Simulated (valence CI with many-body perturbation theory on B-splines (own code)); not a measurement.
**Ac LXXVII: electric-dipole lines**

Level of theory: configuration interaction combined with many-body perturbation theory (CI+MBPT): three valence electrons over a frozen Dirac-Fock core [Ne], radial functions for each j: 11 s, 11 p, 10 d, 8 f, 5 g, 2 h, with the one-electron correlation potential Σ1, the two-electron term Σ2, the three-electron term Σ3, Breit, model QED; selected CI, second order for the rest, scaled by the run's own slope (own B-spline code, finite nucleus).

No measured spectrum was set against this ion. As an estimate, large intervals hold to a few tenths of a per cent, small ones and those within an open d or f shell to about a per cent.

Lines 51 to 100 of 579 in falling wavelength, among levels below 383.12 Ry, chosen from the strongest by gf and those to the six lowest levels. Wavelengths and rates use the calculated energies. Electric multipoles are in the length gauge, E1 and E2 with the static RPA response of the core. Weak lines are less certain than strong ones. Lines between different terms over intervals too small for the method are left out, as are lines whose strength nearly cancels. The highest levels of a list are the least certain.

Levels are named by their leading jj configuration (3d3/2^4 stands for four electrons in 3d with j = 3/2), which in mixed levels can hold well under half, so a name can repeat and another be missing. Letters in brackets count levels of one name in rising energy.

```
λ vac (nm)                          Upper                          Lower   A (s⁻¹)  S (a.u.)
     3.665     (3s 3p1/2 3d3/2) J=3/2 [b]     (3s 3p1/2 3p3/2) J=3/2 [a]  1.17e+09  1.14e-04
     3.005      (3p3/2 3d5/2^2) J=5/2 [a]          (3p3/2^2 3d5/2) J=3/2  1.65e+11  1.33e-02
     2.894     (3s 3p3/2 3d5/2) J=3/2 [a]             (3s 3p3/2^2) J=3/2  2.16e+11  1.03e-02
     2.877          (3p1/2 3d5/2^2) J=9/2     (3s 3d3/2 3d5/2) J=7/2 [a]  1.31e+11  1.54e-02
     2.873                (3d5/2^3) J=3/2      (3p3/2 3d5/2^2) J=3/2 [b]  4.08e+11  1.91e-02
     2.869                (3d5/2^3) J=9/2      (3p3/2 3d5/2^2) J=7/2 [b]  8.81e+11  1.03e-01
     2.865             (3s 3d5/2^2) J=5/2     (3s 3p3/2 3d5/2) J=3/2 [b]  1.72e+11  1.20e-02
     2.847     (3s 3p1/2 3d5/2) J=5/2 [a]     (3s 3p1/2 3p3/2) J=3/2 [b]  2.21e+09  1.51e-04
     2.840      (3d3/2 3d5/2^2) J=7/2 [a]  (3p3/2 3d3/2 3d5/2) J=5/2 [c]  3.37e+11  3.05e-02
     2.832             (3s 3d5/2^2) J=9/2     (3s 3p3/2 3d5/2) J=7/2 [b]  1.95e+11  2.18e-02
     2.820      (3d3/2 3d5/2^2) J=5/2 [a]  (3p3/2 3d3/2 3d5/2) J=3/2 [c]  1.31e+11  8.71e-03
     2.813             (3s 3d5/2^2) J=7/2     (3s 3p3/2 3d5/2) J=5/2 [b]  8.51e+11  7.48e-02
     2.792          (3d3/2 3d5/2^2) J=9/2  (3p3/2 3d3/2 3d5/2) J=7/2 [c]  7.15e+11  7.68e-02
     2.786      (3d3/2 3d5/2^2) J=7/2 [b]  (3p3/2 3d3/2 3d5/2) J=5/2 [d]  3.79e+11  3.24e-02
     2.782                (3d5/2^3) J=5/2      (3p3/2 3d5/2^2) J=3/2 [b]  6.88e+11  4.39e-02
     2.768         (3d3/2 3d5/2^2) J=11/2  (3p3/2 3d3/2 3d5/2) J=9/2 [b]  9.15e+11  1.15e-01
     2.766             (3s 3d5/2^2) J=3/2     (3s 3p3/2 3d5/2) J=5/2 [b]  2.05e+11  8.59e-03
     2.765         (3p3/2 3d5/2^2) J=11/2          (3p3/2^2 3d5/2) J=9/2  3.84e+11  4.81e-02
     2.765     (3s 3d3/2 3d5/2) J=3/2 [b]     (3s 3p3/2 3d3/2) J=1/2 [c]  2.17e+11  9.07e-03
     2.762     (3s 3d3/2 3d5/2) J=7/2 [b]     (3s 3p3/2 3d3/2) J=5/2 [b]  5.45e+11  4.54e-02
     2.761     (3s 3d3/2 3d5/2) J=5/2 [b]     (3s 3p3/2 3d3/2) J=5/2 [b]  1.86e+11  1.16e-02
     2.760                (3d5/2^3) J=3/2      (3p3/2 3d5/2^2) J=3/2 [a]  3.20e+11  1.33e-02
     2.759                (3d5/2^3) J=3/2      (3p3/2 3d5/2^2) J=5/2 [b]  2.18e+11  9.04e-03
     2.752             (3s 3d5/2^2) J=3/2     (3s 3p3/2 3d5/2) J=3/2 [b]  3.42e+11  1.41e-02
     2.751  (3p1/2 3d3/2 3d5/2) J=7/2 [a]      (3p1/2 3p3/2 3d3/2) J=7/2  1.10e+11  9.07e-03
     2.751          (3p1/2 3d5/2^2) J=7/2  (3p1/2 3p3/2 3d5/2) J=5/2 [b]  8.00e+11  6.58e-02
     2.748          (3p1/2 3d5/2^2) J=5/2  (3p1/2 3p3/2 3d5/2) J=3/2 [b]  2.30e+11  1.42e-02
     2.746      (3d3/2 3d5/2^2) J=5/2 [a]  (3p3/2 3d3/2 3d5/2) J=3/2 [b]  6.39e+11  3.92e-02
     2.740      (3p3/2 3d5/2^2) J=7/2 [b]      (3p3/2^2 3d5/2) J=5/2 [b]  1.37e+12  1.11e-01
     2.735          (3p1/2 3d5/2^2) J=3/2      (3p1/2 3p3/2 3d5/2) J=1/2  2.37e+11  9.58e-03
     2.733      (3d3/2 3d5/2^2) J=5/2 [b]  (3p3/2 3d3/2 3d5/2) J=3/2 [c]  3.63e+11  2.19e-02
     2.732  (3p3/2 3d3/2 3d5/2) J=7/2 [b]          (3p3/2^2 3d3/2) J=7/2  3.34e+11  2.69e-02
     2.719      (3d3/2^2 3d5/2) J=5/2 [a]          (3p3/2 3d3/2^2) J=5/2  2.13e+11  1.27e-02
     2.717         (3s 3p1/2 3d5/2) J=3/2         (3s 3p1/2 3p3/2) J=1/2  5.10e+11  2.02e-02
     2.716      (3d3/2 3d5/2^2) J=5/2 [a]  (3p3/2 3d3/2 3d5/2) J=5/2 [c]  1.84e+11  1.09e-02
     2.715  (3p1/2 3p3/2 3d5/2) J=3/2 [a]          (3p1/2 3p3/2^2) J=3/2  3.19e+11  1.26e-02
     2.706     (3s 3p1/2 3d5/2) J=5/2 [a]         (3s 3p1/2 3p3/2) J=5/2  2.09e+10  1.23e-03
     2.702  (3p3/2 3d3/2 3d5/2) J=3/2 [a]      (3p3/2^2 3d3/2) J=3/2 [a]  2.39e+11  9.32e-03
     2.700          (3d3/2 3d5/2^2) J=9/2  (3p3/2 3d3/2 3d5/2) J=7/2 [b]  8.34e+10  8.10e-03
     2.700  (3p3/2 3d3/2 3d5/2) J=5/2 [b]      (3p3/2^2 3d3/2) J=3/2 [a]  4.04e+11  2.36e-02
     2.697         (3s 3d3/2 3d5/2) J=1/2     (3s 3p3/2 3d3/2) J=1/2 [c]  5.84e+11  1.13e-02
     2.694      (3d3/2 3d5/2^2) J=7/2 [a]  (3p3/2 3d3/2 3d5/2) J=5/2 [b]  2.58e+11  2.00e-02
     2.687      (3p3/2 3d5/2^2) J=5/2 [b]          (3p3/2^2 3d5/2) J=3/2  4.42e+11  2.54e-02
     2.686  (3p3/2 3d3/2 3d5/2) J=3/2 [c]      (3p3/2^2 3d3/2) J=3/2 [b]  4.58e+11  1.75e-02
     2.681          (3p1/2 3d5/2^2) J=9/2  (3p1/2 3p3/2 3d5/2) J=7/2 [b]  5.36e+11  5.10e-02
     2.679     (3s 3d3/2 3d5/2) J=5/2 [b]     (3s 3p3/2 3d3/2) J=3/2 [b]  3.64e+11  2.07e-02
     2.675      (3d3/2 3d5/2^2) J=7/2 [b]  (3p3/2 3d3/2 3d5/2) J=9/2 [b]  1.74e+11  1.32e-02
     2.675                (3d5/2^3) J=5/2      (3p3/2 3d5/2^2) J=5/2 [b]  8.27e+11  4.69e-02
     2.675          (3d3/2^2 3d5/2) J=3/2          (3p3/2 3d3/2^2) J=1/2  2.21e+11  8.36e-03
     2.674      (3p3/2 3d5/2^2) J=5/2 [a]          (3p3/2^2 3d5/2) J=7/2  2.77e+11  1.57e-02
```

Cost: the calculation behind this needed 70 s (wall time) on one thread of Intel Xeon Platinum 8488C (Sapphire Rapids). The host was shared with other jobs.
